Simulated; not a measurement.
Consider the redistribution: `F[SiH2][O][GeH2][Cl]` + `CS[SiH2]O` → `C[S][GeH2][Cl]` + `O[SiH2]O[SiH2]F`.

Program: an electronic-structure code. Geometries: PBE0-D4/def2-TZVP. ΔE: electronic, gas phase. CBS: MP2 limit from def2 TZ/QZ plus the TZ coupled-cluster correction, frozen cores. Functionals use def2-TZVPP. B3LYP here is the variant with VWN-RPA as its local correlation; programs differ in this. HSE06 is defined as in plane-wave codes. For Ge outer-core shells are correlated without core-valence functions, which leaves a few kJ/mol of doubt a bond. Scalar relativity is left out up to krypton. One conformer a species, not always the lowest.

```json
{"level": "LDA (SPW92)", "ΔE (kcal/mol)": "-14.5", "difference from CCSD(T)/CBS": "0.8"}
{"level": "BLYP-D4", "ΔE (kcal/mol)": "-14.5", "difference from CCSD(T)/CBS": "0.8"}
{"level": "HSE06-D4", "ΔE (kcal/mol)": "-14.4", "difference from CCSD(T)/CBS": "0.9"}
{"level": "ωB97M-V", "ΔE (kcal/mol)": "-14.7", "difference from CCSD(T)/CBS": "0.6"}
{"level": "B2PLYP", "ΔE (kcal/mol)": "-15.3", "difference from CCSD(T)/CBS": "0.0"}
{"level": "BLYP", "ΔE (kcal/mol)": "-15.0", "difference from CCSD(T)/CBS": "0.3"}
{"level": "r2SCAN", "ΔE (kcal/mol)": "-14.7", "difference from CCSD(T)/CBS": "0.6"}
{"level": "B3LYP", "ΔE (kcal/mol)": "-15.6", "difference from CCSD(T)/CBS": "-0.3"}
{"level": "r2SCANh", "ΔE (kcal/mol)": "-14.9", "difference from CCSD(T)/CBS": "0.4"}
{"level": "HSE06", "ΔE (kcal/mol)": "-14.6", "difference from CCSD(T)/CBS": "0.7"}
{"level": "RPA@PBE/def2-TZVPP", "ΔE (kcal/mol)": "-14.5", "difference from CCSD(T)/CBS": "0.8"}
{"level": "HF/def2-SVP", "ΔE (kcal/mol)": "-14.1", "difference from CCSD(T)/CBS": "1.2"}
{"level": "CCSD/def2-SVP", "ΔE (kcal/mol)": "-12.5", "difference from CCSD(T)/CBS": "2.8"}
{"level": "MP2/def2-TZVPP", "ΔE (kcal/mol)": "-15.0", "difference from CCSD(T)/CBS": "0.3"}
{"level": "HF/def2-QZVPP", "ΔE (kcal/mol)": "-16.4", "difference from CCSD(T)/CBS": "-1.1"}
{"level": "MP2/CBS(def2)", "ΔE (kcal/mol)": "-15.5", "difference from CCSD(T)/CBS": "-0.2"}
{"level": "CCSD(T)/CBS", "ΔE (kcal/mol)": "-15.3", "difference from CCSD(T)/CBS": "0"}
```

Largest T1 diagnostic among the species: 0.012.

From BLYP to BHLYP (50 % exact exchange), in def2-TZVPP and without D4, ΔE moves by −1.2 kcal/mol. Leaving LDA and LC-ωPBE aside and taking each functional with its dispersion term where it has one, the values, not all of them listed here, spread over 3.0 kcal/mol, from BHLYP-D4 to revPBE-D4.

CCSD(T)/CBS has its own doubt, a few kJ/mol and more with outer-core shells, so smaller differences from it don't rank the levels.

Wall times of runs on species here (9 to 10 atoms): BLYP-D4/def2-TZVPP single point (4 runs), 1.9 to 2.9 s each on 2 to 4 threads; PBE0-D4/def2-TZVPP single point (4 runs), 2.9 to 4.5 s each on 2 to 4 threads; HSE06-D4/def2-TZVPP single point, 4 s on 4 threads; B97M-V/def2-TZVPP single point (4 runs), 8 to 14 s each on 2 to 4 threads; MP2/def2-QZVPP single point (4 runs), 17 to 29 s each on 2 to 4 threads; PBE0-D4/def2-TZVP vibrational analysis (4 runs), 2 to 3 min each on 2 to 4 threads. They ran on Arm Neoverse V1 or Intel Xeon Platinum 8488C (where recorded). Some hosts were shared with other jobs. The program was a development build.
